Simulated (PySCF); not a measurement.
B(Cl)(Me)2(OH2) (C₂H₈BClO), SMILES CB(Cl)C.O (of its parts, which are bonded in the computed structure), neutral, multiplicity 1.

Geometry: PBE0-D3(BJ)/def2-SVP. The structure was generated by enumeration; whether it is a known compound was not checked.

All values below come from PySCF 2.14.0 with TDA-PBE/def2-SVPD.

Vertical excitations. Isolated molecule, no solvent.

Give excitation energies, oscillator strengths and character. (Estimate from the structure and the level; the computed values follow.)


```csv
state,energy (eV),λ (nm),f,main pairs
S1,5.05,246,0.018,HOMO→LUMO 100 %
S2,5.73,216,0.054,HOMO−1→LUMO 98 %
S3,6.38,194,0.016,HOMO−2→LUMO 100 %
S4,6.40,194,0.001,HOMO−3→LUMO 100 %
S5,6.76,183,0.022,HOMO→LUMO+1 97 %
S6,6.89,180,0.039,HOMO→LUMO+2 100 %
S7,7.25,171,0.011,HOMO−1→LUMO+1 99 %
S8,7.50,165,0.011,HOMO−1→LUMO+2 93 %
S9,7.51,165,0.017,HOMO→LUMO+3 95 %
S10,7.57,164,0.080,HOMO−4→LUMO 95 %
T1,4.98,249,0,HOMO→LUMO 100 %
T2,5.49,226,0,HOMO−1→LUMO 100 %
T3,6.31,197,0,HOMO−2→LUMO 100 %
T4,6.35,195,0,HOMO−3→LUMO 100 %
```
Triplets are in the Tamm–Dancoff approximation.
